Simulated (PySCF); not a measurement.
Delta-SCF ions had no search for a lower state. Excitations are Tamm–Dancoff values on a coarser integration grid. The basis has no diffuse functions, so Rydberg states are missing or too high.

## C3H9Ga, SMILES `[Ga]([CH3])([CH3])[CH3]` (charge 0, multiplicity 1)

The numbers are results of M06-2X/def2-TZVP // PBE0-D3(BJ)/def2-SVP run with PySCF, not measurements.

```json
{
  "HOMO": "-8.58 eV",
  "dipole_moment": "0.01 D",
  "HOMO–LUMO gap": "8.57 eV",
  "LUMO": "-0.02 eV",
  "S1 excitation (TDA)": "5.35 eV",
  "S1 oscillator strength": "0.000",
  "brightest of the four lowest singlets (TDA)": "7.12 eV",
  "T1 excitation (TDA)": "5.02 eV",
  "S1–T1 gap (TDA)": "0.33 eV",
  "vertical ionisation energy (Delta-SCF)": "9.65 eV",
  "total_energy": "-2044.5658 Ha",
  "cost": "around 18 core-minutes (rough)"
}
```

Bonded distances (Å): C1–Ga2 1.975, C1–H5 1.100, C1–H6 1.104, C1–H7 1.102, Ga2–C3 1.975, Ga2–C4 1.975, C3–H8 1.102, C3–H9 1.104, C3–H10 1.100, C4–H11 1.100, C4–H12 1.102, C4–H13 1.103. Bond angles (°): Ga2–C1–H5 112.9, Ga2–C1–H6 109.2, Ga2–C1–H7 111.4, H5–C1–H6 107.6, H5–C1–H7 108.8, H6–C1–H7 106.6, C1–Ga2–C3 120.1, C1–Ga2–C4 119.7, C3–Ga2–C4 120.2, Ga2–C3–H8 111.3, Ga2–C3–H9 109.2, Ga2–C3–H10 113.0, H8–C3–H9 106.6, H8–C3–H10 108.8, H9–C3–H10 107.7, Ga2–C4–H11 113.2, Ga2–C4–H12 110.5, Ga2–C4–H13 109.9, H11–C4–H12 108.5, H11–C4–H13 108.1, H12–C4–H13 106.4.
Charge 0, spin multiplicity 1.
